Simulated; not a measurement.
Trial structure: Sn2(CH3)2, start arrangement: trans-bent.

```xyz
10

Sn     0.0000     0.0000    -1.3900
Sn     0.0000     0.0000     1.3900
C     -1.8705     0.0000    -2.4650
H     -1.6751     0.0000    -3.5378
H     -2.4430    -0.8929    -2.2015
H     -2.4430     0.8929    -2.2015
C      1.8705     0.0000     2.4650
H      1.6751     0.0000     3.5378
H      2.4430    -0.8929     2.2015
H      2.4430     0.8929     2.2015
```
Charge 0, spin multiplicity 1.

Calculation: B3LYP (VWN5)-D3(BJ)/def2-TZVP with def2 ECPs, restricted as run.

After 7 energy evaluations the energy has fallen by 2.88 kcal/mol and the network of the start is kept, and the end is three-dimensional, 9 bonds (2 C with 4 neighbours, 2 Sn with 2 neighbours). The end point (C2h): saddle of order 1 or more (44i, 39i cm⁻¹; values under 40i may be noise). The lowest imaginary mode moves mainly H6, H5, H10, H9, H4. The symmetry of the start probably held the run here.
Followed downhill from there, the structure relaxes by a further 9.26 kcal/mol and now the bonds are those of the previous point: three-dimensional, 9 bonds (2 C with 4 neighbours, 2 Sn with 2 neighbours) (now against before: Sn–Sn 2.79 against 2.62 Å; C–Sn 2.30 against 2.20 Å; sorted bond angles differing by up to 57°; C–Sn–Sn–C torsions 92° against 180°). The end point (C2): minimum.

Final geometry:
```xyz
10

Sn     0.8166    -1.3326    -1.1282
Sn    -0.8165    -1.3327     1.1281
C     -0.9237     0.1604    -1.3551
H     -1.4337    -0.1537    -2.2673
H     -1.7054     0.3083    -0.5910
H     -0.4545     1.1314    -1.5089
C      0.9237     0.1603     1.3551
H      1.4336    -0.1537     2.2674
H      1.7054     0.3083     0.5911
H      0.4545     1.1314     1.5088
```

Spin–orbit coupling is left out, which matters for heavy atoms. Bonds are judged by distance (1.2 times the sum of covalent radii, 1.32 for bridging hydrogen, 1.5 where pieces are held stiffly; atoms across a flat four-ring of two O, N, S or halogen bridges, and doubly bridged s-block atoms, are not joined).
